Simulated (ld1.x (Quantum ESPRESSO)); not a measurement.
**Pseudopotential generation for manganese (Mn): TM, PBE, scalar-relativistic.**

* Element: Mn
* Generator: ld1.x (Quantum ESPRESSO) 7.5
* Type: norm-conserving Troullier–Martins (Kleinman–Bylander form)
* Functional: PBE
* Relativity: scalar-relativistic
* Frozen core: [Ne]
* Valence charge: 15
* Reference configuration: 3s2 3p6 3d5 4s2 4p0
* Partial waves: 3p (bound): rc 1.20 bohr; 3d (bound): rc 1.50 bohr; 3s (bound): rc 1.40 bohr
* Local potential: the s channel
* Core correction: a·sin(br)/r model core inside 0.80 bohr

Occupied shells without a wave of their own: 4s. They enter only through the test configuration that unscreens the potential, and ld1.x also counts them in the model core charge.

All-electron outer shells of the reference configuration (PBE, scalar-relativistic, ld1.x):

```csv
shell,level (eV),outermost node (bohr),outermost maximum (bohr)
2s,-743.95,0.08,0.23
2p,-630.19,–,0.19
3s,-85.88,0.34,0.74
3p,-54.59,0.31,0.75
3d,-6.77,–,0.76
4s,-5.11,1.05,2.51
4p,-1.37,1.16,3.43
```

(1) Estimate the cutoffs (Ry, on a coarse ladder) from which the occupation-weighted sum of valence levels, in a spherical-Bessel basis at the reference potential, stays within 10 and 1 mRy of its value at 400 Ry.

(2) What does a ghost test show?

(3) Which valence shell sets the plane-wave cutoff?

(4) Tests: 3s2 3p6 3d5 4s1 4p0; 3s2 3p6 3d5 4s0 4p0; 3s2 3p6 3d4 4s0 4p0; 3s1 3p6 3d5 4s2 4p0; 3s2 3p6 3d4 4s2 4p1; 3s2 3p6 3d3 4s0 4p0; 3s2 3p6 3d6 4s0 4p0. Which has the largest error in its energy relative to the reference configuration, and how large is it?

Answers

(1) 100 Ry and 140 Ry.

(2) No extra level below or beside the all-electron valence levels (p, d, s, f tested).

(3) 3d: its level needs 110 Ry to come within 1 mRy, against 80 Ry for 3s.

(4) 3s2 3p6 3d3 4s0 4p0, with -6800 meV (all-electron minus pseudo) on +107.30 eV.

ld1.x takes every shell without a wave as core, so the model core holds the 4s electrons as well and exchange and correlation see them twice. This cancels in the reference configuration, but the file is broken for other ones, and its errors say nothing about a proper core correction.

Run time: the calculation behind this took 2 s of wall time on one thread (processor not recorded).
